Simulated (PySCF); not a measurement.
Computed shifts of a molecule C3H5F3O, PySCF with PBE0/pcSseg-1, GIAO, gas phase, equivalent atoms averaged, in ppm (number of nuclei): ¹³C: 131.2 (1), 65.5 (1), 18.0 (1). ¹⁹F: -84.1 (3). ¹H: 4.17 (2), 1.71 (3). References: ¹³C against TMS (σ = 186.3 ppm); ¹⁷O against H2O (σ = 334.2 ppm); ¹⁹F against CFCl3 (σ = 167.2 ppm); ¹H against TMS (σ = 31.56 ppm), references at their B3LYP-D3(BJ)/def2-TZVP geometries, non-relativistic. Geometry optimised at ωB97X-D3(BJ)/def2-SVP. The values are those of a single conformer.

**Question.** Identify the compound among the candidates.
A. OCCC(F)(F)F
B. OC[C@H](F)C(F)F
C. CCOC(F)(F)F
D. COCC(F)(F)F

**Answer.** C, CCOC(F)(F)F
